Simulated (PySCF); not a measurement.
Species: C5H8ClFSi.
Cartesian coordinates in Å at the GFN2-xTB level; atoms count from 1:
```xyz
16
C5H8ClFSi angstrom
F     -1.0039    2.6761   -0.2240
C     -0.4002    1.5039    0.2033
C      0.8257    1.2256   -0.5997
C      1.4947    0.0881   -0.4781
C      1.0527   -1.0037    0.4499
C     -0.3785   -1.4696    0.1269
Si    -1.6025   -0.0085    0.1044
Cl    -2.6469    0.0487   -1.6099
H     -0.1216    1.6903    1.2496
H      1.1276    1.9981   -1.2903
H      2.3850   -0.0831   -1.0640
H      1.0789   -0.6376    1.4806
H      1.7359   -1.8516    0.3809
H     -0.6753   -2.2248    0.8540
H     -0.3691   -1.9638   -0.8461
H     -2.5100    0.0210    1.2512
```

NICS is the negative of the GIAO shielding at a point without a nucleus: at the ring centre (0) and 1 Å above and below it (1); zz is the component along the ring normal. Level: GIAO PBE0/pcSseg-1 (PySCF, non-relativistic, gas phase) on the GFN2-xTB geometry, one conformer.

Ring bond lengths (Å), with Mayer bond orders in brackets: C2–C3 1.492 (1.04), C3–C4 1.325 (1.88), C4–C5 1.500 (1.04), C5–C6 1.539 (1.03), C6–Si7 1.906 (0.91), Si7–C2 1.935 (0.83).

**Question.** Give the NICS values of each ring in ppm.

**Answer.** 
| ring | type | NICS(0) | NICS(1), two faces | NICS(1)zz, two faces | rms pucker (Å) | centre to ring atoms, mean (Å) |
| --- | --- | --- | --- | --- | --- | --- |
| C2–C3–C4–C5–C6–Si7 | 6-membered ring with Si; formal bonds 1 double, 5 single | -2.2 | -3.1 / -4.2 | 0.0 / -1.0 | 0.29 | 1.55 |

**Question.** What do they say, and how far can they be read as aromaticity?

**Answer.** 
- C2–C3–C4–C5–C6–Si7: mean NICS(1)zz -0.5 ppm, near zero. C2, C5, C6, Si7 have four or more neighbours; no verdict on aromaticity is drawn.

**Question.** List the ring angles and the Hirshfeld charges of the ring atoms.

**Answer.** 
- C2–C3–C4–C5–C6–Si7: C2 109.7° (-0.027 e), C3 121.7° (-0.063 e), C4 122.2° (-0.050 e), C5 111.4° (-0.066 e), C6 111.6° (-0.160 e), Si7 101.5° (+0.362 e); sum 678.1° against 720° for a flat convex ring.

Time: 83 s wall; peak memory 0.85 GiB. Hardware: Intel Xeon at 2.50 GHz, one thread, shared host with 64 logical CPUs at a one-minute load of 63. This is the whole shielding run at PBE0/pcSseg-1, SCF included.
